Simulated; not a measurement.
Consider the cleavage of the Al–Si bond: `[AlH2][SiH]1CBC1` + `CCN` → `CC[NH][AlH2]` + `B1C[SiH2]C1`.

Isolated molecules relaxed with PBE0-D4/def2-TZVP; ΔE leaves out vibrations. CCSD(T)/CBS adds triple-zeta CCSD(T) − MP2 to the extrapolated MP2 energy (def2 sets, frozen cores). Functionals use def2-TZVPP. B3LYP here is the variant with VWN-RPA as its local correlation; programs differ in this. HSE06 is defined as in plane-wave codes. Each species was taken in one conformer, which may not be the lowest.

```tsv
level	ΔE (kJ/mol)	difference from CCSD(T)/CBS
LDA (SPW92)	-88.6	5.8
PBE-D4	-79.0	15.4
revPBE-D4	-79.3	15.1
BLYP-D4	-95.9	-1.5
r2SCAN-D4	-93.9	0.5
B97M-V	-97.3	-2.9
B3LYP-D4	-97.3	-2.9
r2SCANh-D4	-93.9	0.5
r2SCAN0-D4	-93.9	0.5
HSE06-D4	-81.5	12.9
BHLYP-D4	-101.2	-6.8
CAM-B3LYP-D4	-104.6	-10.2
ωB97X-V	-96.1	-1.7
ωB97M-V	-101.6	-7.2
B2PLYP	-100.5	-6.1
PBE-QIDH	-91.3	3.1
revPBE	-76.0	18.4
BLYP	-95.6	-1.2
r2SCAN	-94.1	0.3
PBE0	-82.5	11.9
B3LYP	-97.8	-3.4
r2SCANh	-94.1	0.3
HSE06	-82.2	12.2
BHLYP	-103.4	-9.0
CAM-B3LYP	-105.5	-11.1
LC-ωPBE	-93.4	1.0
RPA@PBE/def2-TZVPP	-92.6	1.8
HF/def2-SVP	-105.4	-11.0
MP2/def2-SVP	-104.5	-10.1
HF/def2-TZVPP	-106.6	-12.2
MP2/def2-TZVPP	-101.9	-7.5
SCS-MP2/def2-TZVPP	-103.1	-8.7
CCSD/def2-TZVPP	-96.5	-2.1
CCSD(T)/def2-TZVPP	-94.1	0.3
HF/def2-QZVPP	-108.1	-13.7
MP2/def2-QZVPP	-102.5	-8.1
SCS-MP2/def2-QZVPP	-103.7	-9.3
HF/CBS(def2)	-108.2	-13.8
MP2/CBS(def2)	-102.2	-7.8
CCSD/CBS(def2)	-96.8	-2.4
CCSD(T)/CBS	-94.4	0
```

Largest T1 diagnostic among the species: 0.013.

In def2-TZVPP, CCSD(T) changes the Hartree–Fock value by +12.5 kJ/mol (the triples alone add +2.4 kJ/mol) and MP2 changes it by +4.8 kJ/mol. Leaving LDA and LC-ωPBE aside and taking each functional with its dispersion term where it has one, the values spread over 25.7 kJ/mol, from CAM-B3LYP-D4 to PBE-D4. LDA lies −9.3 kJ/mol from PBE without D4. From BLYP to BHLYP (50 % exact exchange), in def2-TZVPP and without D4, ΔE moves by −7.8 kJ/mol.

CCSD(T)/CBS has its own doubt, a few kJ/mol and more with outer-core shells, so smaller differences from it don't rank the levels.

Wall times of runs on species here (10 to 13 atoms): revPBE-D4/def2-TZVPP single point (4 runs), 0.9 to 3.9 s each; CCSD(T)/def2-SVP single point (4 runs), 1.2 to 5.5 s each; LC-wPBE/def2-TZVPP single point (3 runs), 1.3 to 5.5 s each; r2SCANh-D4/def2-TZVPP single point (4 runs), 1.8 to 9.5 s each; wB97M-V/def2-TZVPP single point (4 runs), 4.1 to 24 s each; CCSD(T)/def2-TZVPP single point (4 runs), 19 s to 10 min each. They ran on 2 to 4 threads of AMD EPYC 9R45 or Arm Neoverse V1 (where recorded). Some hosts were shared, so the times are rough. The program was a development build.
